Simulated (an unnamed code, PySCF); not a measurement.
Energy difference 2 R1 → P1 + P2, each structure at its B3LYP-D3(BJ)/def2-TZVP stationary point, reached from a drawn start (curvature not checked).
P1, I3Ti (SMILES [I][Ti]([I])[I]) (charge 0, multiplicity 2):
```xyz
4

Ti     0.0001     0.0000    -0.0010
I      2.5648    -0.0098    -0.0088
I     -1.2738     2.2259    -0.0016
I     -1.2909    -2.2161     0.0113
```
R1, I2Ti (SMILES [I][Ti][I]) (charge 0, multiplicity 3):
| atom | x (Å) | y (Å) | z (Å) |
|---|---|---|---|
| Ti | 0.0000 | 0.0000 | -0.0024 |
| I | 2.6140 | -0.0043 | 0.0120 |
| I | -2.6140 | 0.0043 | -0.0096 |
P2, ITi (SMILES [Ti][I]) (charge 0, multiplicity 4):
```xyz
2

Ti    -0.0095    -0.0191    -1.3208
I      0.0095     0.0191     1.3208
```

P less R. No zero-point or thermal terms; open shells are unrestricted; no spin–orbit coupling. The spin states of the d-block species are the ones drawn and need not be the lowest.

Cores are frozen in the correlated methods. In cc and def2 sets filled d and f shells under p-block atoms count as core.

Codes used: unnamed code; PySCF for the D3/D4 terms. No computed number here is a measurement. Elements past Kr take the def2 small-core potentials, without spin–orbit coupling.

```json
[
 {"level": "SVWN5/def2-TZVPP", "reaction energy (kJ/mol)": "15.5"},
 {"level": "PBE/def2-TZVPP", "reaction energy (kJ/mol)": "30.2"},
 {"level": "PBE-D3(BJ)/def2-TZVPP", "reaction energy (kJ/mol)": "23.9"},
 {"level": "BLYP-D4/def2-TZVPP", "reaction energy (kJ/mol)": "22.8"},
 {"level": "r2SCAN/def2-TZVPP", "reaction energy (kJ/mol)": "41.8"},
 {"level": "BHLYP/def2-TZVPP", "reaction energy (kJ/mol)": "124.2"},
 {"level": "MP2/def2-SVP", "reaction energy (kJ/mol)": "100.7"},
 {"level": "MP2/def2-TZVPP", "reaction energy (kJ/mol)": "(withheld)"},
 {"level": "SCS-MP2/def2-TZVPP", "reaction energy (kJ/mol)": "(withheld)"}
]
```

What belongs in the gaps?


- MP2/def2-TZVPP, reaction energy (kJ/mol): 88.8
- SCS-MP2/def2-TZVPP, reaction energy (kJ/mol): 100.4
